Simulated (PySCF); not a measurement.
PySCF input for C3H9NSi2, SMILES C#C[C@H](N)[SiH2][SiH3], PBE/def2-TZVP. Geometry optimised at B3LYP-D3(BJ)/def2-SVP. The structure was generated by enumeration; whether it is a known compound was not checked. The values are those of a single conformer.

```python
import numpy as np
from pyscf import gto, scf, dft, lo
from pyscf.data import radii
from pyscf.prop.polarizability import rks as pol

mol = gto.M(
    atom='''
    C    -2.12834801   -0.87068184    1.30366762
    C    -1.65712964   -0.27647764    0.35738486
    C    -0.99636715    0.38328167   -0.76401008
    N    -1.64805311    0.07769449   -2.04857240
    Si    0.87995298   -0.07920007   -0.70744400
    Si    1.82950217    0.34918878    1.40152264
    H    -2.56466915   -1.38191599    2.14054175
    H    -1.06178419    1.47538836   -0.60411995
    H    -1.15248788    0.54629941   -2.80754072
    H    -1.59374815   -0.92405950   -2.23759254
    H     1.56886216    0.71216414   -1.77541699
    H     0.99481645   -1.52547319   -1.06318800
    H     1.33778612   -0.63818755    2.40419016
    H     3.32015341    0.27215611    1.33834016
    H     1.44613972    1.72319184    1.84543732
    ''',
    basis='def2-TZVP',
    charge=0,
    spin=0,
    max_memory=1600,
    verbose=4,
)
mf = dft.RKS(mol, xc='pbe').density_fit(auxbasis='def2-universal-jkfit')
mf.grids.level = 3
mf.conv_tol = 1e-10
mf.max_cycle = 100
mf.kernel()
mf.analyze()

# [left out here: the lines that compute and print the populations, bond orders and multipoles]
```

Output:

```
[...]
MO #240 energy= 5.6921454227995    occ= 0
MO #241 energy= 6.0349796062414    occ= 0
MO #242 energy= 6.05737856291247   occ= 0
MO #243 energy= 6.08815958285329   occ= 0
MO #244 energy= 6.12984940798322   occ= 0
MO #245 energy= 6.26059716231321   occ= 0
MO #246 energy= 6.40351260284617   occ= 0
MO #247 energy= 10.4501169261123   occ= 0
MO #248 energy= 10.8075531713787   occ= 0
MO #249 energy= 22.2148301159981   occ= 0
MO #250 energy= 22.2268763215941   occ= 0
MO #251 energy= 23.1984560175098   occ= 0
MO #252 energy= 31.6212601479143   occ= 0
 ** Mulliken pop on meta-lowdin orthogonal AOs  **
 ** Mulliken pop  **
pop of  0 C 1s            1.99985
pop of  0 C 2s            1.01023
pop of  0 C 3s            0.00574
pop of  0 C 4s            0.00067
pop of  0 C 5s            0.00016
pop of  0 C 2px           1.05413
pop of  0 C 2py           1.05238
pop of  0 C 2pz           1.08263
pop of  0 C 3px           0.00235
pop of  0 C 3py           0.00219
pop of  0 C 3pz           0.00347
pop of  0 C 4px           0.00117
pop of  0 C 4py           0.00100
pop of  0 C 4pz           0.00132
pop of  0 C 3dxy          0.00042
pop of  0 C 3dyz          0.00137
pop of  0 C 3dz^2         0.00067
pop of  0 C 3dxz          0.00091
pop of  0 C 3dx2-y2       0.00010
pop of  0 C 4dxy          0.00008
pop of  0 C 4dyz          0.00012
pop of  0 C 4dz^2         0.00022
pop of  0 C 4dxz          0.00016
pop of  0 C 4dx2-y2       0.00012
pop of  0 C 4f-3          0.00008
pop of  0 C 4f-2          0.00114
pop of  0 C 4f-1          0.00123
pop of  0 C 4f+0          0.00019
pop of  0 C 4f+1          0.00087
pop of  0 C 4f+2          0.00024
pop of  0 C 4f+3          0.00013
pop of  1 C 1s            1.99985
pop of  1 C 2s            0.96379
pop of  1 C 3s            0.00545
pop of  1 C 4s            0.00072
pop of  1 C 5s            0.00019
pop of  1 C 2px           0.99387
pop of  1 C 2py           1.01083
pop of  1 C 2pz           1.04328
pop of  1 C 3px           0.00247
pop of  1 C 3py           0.00260
pop of  1 C 3pz           0.00380
pop of  1 C 4px           0.00072
pop of  1 C 4py           0.00079
pop of  1 C 4pz           0.00105
pop of  1 C 3dxy          0.00038
pop of  1 C 3dyz          0.00119
pop of  1 C 3dz^2         0.00067
pop of  1 C 3dxz          0.00115
pop of  1 C 3dx2-y2       0.00081
pop of  1 C 4dxy          0.00015
pop of  1 C 4dyz          0.00018
pop of  1 C 4dz^2         0.00036
pop of  1 C 4dxz          0.00021
pop of  1 C 4dx2-y2       0.00025
pop of  1 C 4f-3          0.00010
pop of  1 C 4f-2          0.00101
pop of  1 C 4f-1          0.00099
pop of  1 C 4f+0          0.00026
pop of  1 C 4f+1          0.00081
pop of  1 C 4f+2          0.00033
pop of  1 C 4f+3          0.00014
pop of  2 C 1s            1.99986
pop of  2 C 2s            1.00970
pop of  2 C 3s            0.00217
pop of  2 C 4s            0.00167
pop of  2 C 5s            0.00017
pop of  2 C 2px           1.11604
pop of  2 C 2py           1.10773
pop of  2 C 2pz           0.92198
pop of  2 C 3px           0.00283
pop of  2 C 3py           0.00202
pop of  2 C 3pz           0.00249
pop of  2 C 4px           0.00148
pop of  2 C 4py           0.00078
pop of  2 C 4pz           0.00121
pop of  2 C 3dxy          0.00056
pop of  2 C 3dyz          0.00204
pop of  2 C 3dz^2         0.00188
pop of  2 C 3dxz          0.00255
pop of  2 C 3dx2-y2       0.00164
pop of  2 C 4dxy          0.00022
pop of  2 C 4dyz          0.00015
pop of  2 C 4dz^2         0.00020
pop of  2 C 4dxz          0.00041
pop of  2 C 4dx2-y2       0.00032
pop of  2 C 4f-3          0.00048
pop of  2 C 4f-2          0.00006
pop of  2 C 4f-1          0.00034
pop of  2 C 4f+0          0.00012
pop of  2 C 4f+1          0.00052
pop of  2 C 4f+2          0.00008
pop of  2 C 4f+3          0.00013
pop of  3 N 1s            1.99989
pop of  3 N 2s            1.37153
pop of  3 N 3s            0.00473
pop of  3 N 4s            0.00074
pop of  3 N 5s            0.00004
pop of  3 N 2px           1.66676
pop of  3 N 2py           1.26343
pop of  3 N 2pz           1.13177
pop of  3 N 3px           0.02166
pop of  3 N 3py           0.00416
pop of  3 N 3pz           0.00241
pop of  3 N 4px           0.00151
pop of  3 N 4py           0.00047
pop of  3 N 4pz           0.00033
pop of  3 N 3dxy          0.00224
pop of  3 N 3dyz          0.00024
pop of  3 N 3dz^2         0.00094
pop of  3 N 3dxz          0.00285
pop of  3 N 3dx2-y2       0.00284
pop of  3 N 4dxy          0.00013
pop of  3 N 4dyz          0.00014
pop of  3 N 4dz^2         0.00010
pop of  3 N 4dxz          0.00010
pop of  3 N 4dx2-y2       0.00010
pop of  3 N 4f-3          0.00039
pop of  3 N 4f-2          0.00009
pop of  3 N 4f-1          0.00030
pop of  3 N 4f+0          0.00011
pop of  3 N 4f+1          0.00031
pop of  3 N 4f+2          0.00009
pop of  3 N 4f+3          0.00010
pop of  4 Si 1s           1.99998
pop of  4 Si 2s           1.99956
pop of  4 Si 3s           1.13029
pop of  4 Si 4s           0.00245
pop of  4 Si 5s           0.00025
pop of  4 Si 2px          1.99978
pop of  4 Si 2py          1.99978
pop of  4 Si 2pz          1.99978
pop of  4 Si 3px          0.72489
pop of  4 Si 3py          0.86398
pop of  4 Si 3pz          0.90422
pop of  4 Si 4px          0.00646
pop of  4 Si 4py          0.00620
pop of  4 Si 4pz          0.00721
pop of  4 Si 5px          0.00074
pop of  4 Si 5py          0.00045
pop of  4 Si 5pz          0.00024
pop of  4 Si 6px          0.00009
pop of  4 Si 6py          0.00008
pop of  4 Si 6pz          0.00006
pop of  4 Si 3dxy         0.00284
pop of  4 Si 3dyz         0.00378
pop of  4 Si 3dz^2        0.00579
pop of  4 Si 3dxz         0.00630
pop of  4 Si 3dx2-y2      0.00562
pop of  4 Si 4dxy         0.00087
pop of  4 Si 4dyz         0.00121
pop of  4 Si 4dz^2        0.00094
pop of  4 Si 4dxz         0.00178
pop of  4 Si 4dx2-y2      0.00183
pop of  4 Si 4f-3         0.00048
pop of  4 Si 4f-2         0.00028
pop of  4 Si 4f-1         0.00040
pop of  4 Si 4f+0         0.00027
pop of  4 Si 4f+1         0.00092
pop of  4 Si 4f+2         0.00030
pop of  4 Si 4f+3         0.00023
pop of  5 Si 1s           1.99998
pop of  5 Si 2s           1.99955
pop of  5 Si 3s           1.13836
pop of  5 Si 4s           0.00298
pop of  5 Si 5s           0.00024
pop of  5 Si 2px          1.99978
pop of  5 Si 2py          1.99978
pop of  5 Si 2pz          1.99978
pop of  5 Si 3px          0.87336
pop of  5 Si 3py          0.87043
pop of  5 Si 3pz          0.90432
pop of  5 Si 4px          0.00689
pop of  5 Si 4py          0.00754
pop of  5 Si 4pz          0.00721
pop of  5 Si 5px          0.00046
pop of  5 Si 5py          0.00035
pop of  5 Si 5pz          0.00022
pop of  5 Si 6px          0.00007
pop of  5 Si 6py          0.00007
pop of  5 Si 6pz          0.00005
pop of  5 Si 3dxy         0.00284
pop of  5 Si 3dyz         0.00341
pop of  5 Si 3dz^2        0.00520
pop of  5 Si 3dxz         0.00356
pop of  5 Si 3dx2-y2      0.00650
pop of  5 Si 4dxy         0.00035
pop of  5 Si 4dyz         0.00189
pop of  5 Si 4dz^2        0.00109
pop of  5 Si 4dxz         0.00056
pop of  5 Si 4dx2-y2      0.00198
pop of  5 Si 4f-3         0.00012
pop of  5 Si 4f-2         0.00013
pop of  5 Si 4f-1         0.00040
pop of  5 Si 4f+0         0.00037
pop of  5 Si 4f+1         0.00071
pop of  5 Si 4f+2         0.00036
pop of  5 Si 4f+3         0.00055
pop of  6 H 1s            0.81429
pop of  6 H 2s            0.00654
pop of  6 H 3s            0.00400
pop of  6 H 2px           0.00034
pop of  6 H 2py           0.00037
pop of  6 H 2pz           0.00070
pop of  7 H 1s            0.84621
pop of  7 H 2s            0.00439
pop of  7 H 3s            0.00291
pop of  7 H 2px           0.00014
pop of  7 H 2py           0.00065
pop of  7 H 2pz           0.00027
pop of  8 H 1s            0.76711
pop of  8 H 2s            0.00475
pop of  8 H 3s            0.00382
pop of  8 H 2px           0.00168
pop of  8 H 2py           0.00060
pop of  8 H 2pz           0.00055
pop of  9 H 1s            0.76474
pop of  9 H 2s            0.00473
pop of  9 H 3s            0.00395
pop of  9 H 2px           0.00185
pop of  9 H 2py           0.00071
pop of  9 H 2pz           0.00018
pop of  10 H 1s           1.07085
pop of  10 H 2s           0.00305
pop of  10 H 3s           0.00061
pop of  10 H 2px          0.00063
pop of  10 H 2py          0.00085
pop of  10 H 2pz          0.00147
pop of  11 H 1s           1.06183
pop of  11 H 2s           0.00332
pop of  11 H 3s           0.00048
pop of  11 H 2px          0.00004
pop of  11 H 2py          0.00272
pop of  11 H 2pz          0.00017
pop of  12 H 1s           1.04600
pop of  12 H 2s           0.00328
pop of  12 H 3s           0.00042
pop of  12 H 2px          0.00038
pop of  12 H 2py          0.00131
pop of  12 H 2pz          0.00134
pop of  13 H 1s           1.05188
pop of  13 H 2s           0.00311
pop of  13 H 3s           0.00046
pop of  13 H 2px          0.00292
pop of  13 H 2py          0.00001
pop of  13 H 2pz          0.00003
pop of  14 H 1s           1.05307
pop of  14 H 2s           0.00307
pop of  14 H 3s           0.00046
pop of  14 H 2px          0.00020
pop of  14 H 2py          0.00246
pop of  14 H 2pz          0.00029
 [note: PySCF takes these on meta-Lowdin orbitals]
 ** Mulliken atomic charges  **
charge of    0C =     -0.22533
charge of    1C =     -0.03841
charge of    2C =     -0.18183
charge of    3N =     -0.48049
charge of    4Si =      0.31968
charge of    5Si =      0.15855
charge of    6H =      0.17376
charge of    7H =      0.14544
charge of    8H =      0.22150
charge of    9H =      0.22383
charge of   10H =     -0.07746
charge of   11H =     -0.06856
charge of   12H =     -0.05272
charge of   13H =     -0.05842
charge of   14H =     -0.05955
Dipole moment(X, Y, Z, Debye):  0.69948, -0.13004, -0.65443
Mulliken charges [-0.161  -0.0221 -0.1207 -0.4339  0.1028  0.0033  0.1567  0.1133  0.2148
  0.2213 -0.023  -0.0169 -0.0055 -0.0152 -0.014 ] spin [0. 0. 0. 0. 0. 0. 0. 0. 0. 0. 0. 0. 0. 0. 0.]
lowdin charges [-0.1003 -0.1226 -0.4305 -0.1174  0.1728  0.1004  0.1289  0.1714  0.1533
  0.157  -0.0215 -0.0164 -0.0229 -0.027  -0.0253] spin [0. 0. 0. 0. 0. 0. 0. 0. 0. 0. 0. 0. 0. 0. 0.]
meta_lowdin charges [-0.2253 -0.0384 -0.1818 -0.4805  0.3197  0.1586  0.1738  0.1454  0.2215
  0.2238 -0.0775 -0.0686 -0.0527 -0.0584 -0.0596] spin [0. 0. 0. 0. 0. 0. 0. 0. 0. 0. 0. 0. 0. 0. 0.]
IAO charges [-0.2524 -0.0317 -0.253  -0.5594  0.4127  0.2419  0.2023  0.1757  0.2538
  0.2562 -0.1023 -0.0927 -0.0795 -0.0849 -0.0867] spin [0. 0. 0. 0. 0. 0. 0. 0. 0. 0. 0. 0. 0. 0. 0.]
bond order C1-C2: Mayer 2.681, Wiberg (Lowdin) 2.915
bond order C1-C3: Mayer -0.006, Wiberg (Lowdin) 0.276
bond order C2-C3: Mayer 1.198, Wiberg (Lowdin) 1.301
bond order C2-N4: Mayer -0.004, Wiberg (Lowdin) 0.147
bond order C3-N4: Mayer 1.049, Wiberg (Lowdin) 1.395
bond order C2-Si5: Mayer 0.018, Wiberg (Lowdin) 0.197
bond order C3-Si5: Mayer 0.996, Wiberg (Lowdin) 1.016
bond order N4-Si5: Mayer 0.073, Wiberg (Lowdin) 0.166
bond order Si5-Si6: Mayer 0.946, Wiberg (Lowdin) 1.147
bond order C1-H7: Mayer 1.010, Wiberg (Lowdin) 0.916
bond order C2-H7: Mayer -0.034, Wiberg (Lowdin) 0.126
bond order C3-H8: Mayer 0.878, Wiberg (Lowdin) 0.782
bond order N4-H9: Mayer 0.931, Wiberg (Lowdin) 0.949
bond order N4-H10: Mayer 0.930, Wiberg (Lowdin) 0.947
bond order Si5-H11: Mayer 0.922, Wiberg (Lowdin) 0.912
bond order Si5-H12: Mayer 0.924, Wiberg (Lowdin) 0.915
bond order Si6-H13: Mayer 0.938, Wiberg (Lowdin) 0.958
bond order Si6-H14: Mayer 0.935, Wiberg (Lowdin) 0.958
bond order Si6-H15: Mayer 0.936, Wiberg (Lowdin) 0.957
dipole / D [ 0.6995 -0.13   -0.6544] traceless quadrupole (Buckingham) / D A [[-8.867   2.759  -4.5877]
 [ 2.759   2.658  -2.1825]
 [-4.5877 -2.1825  6.2091]]
ESP charges [-0.4187 -0.0356  0.3004 -0.8615  0.0215  0.0908  0.2949  0.0975  0.332
  0.3594 -0.0522 -0.0289 -0.0262 -0.0261 -0.0472]
Isotropic polarizability 105.590274405
Polarizability anisotropy 31.4208108238
```

The calculation finished and met its thresholds.

Cost: around 120 core-seconds (rough).
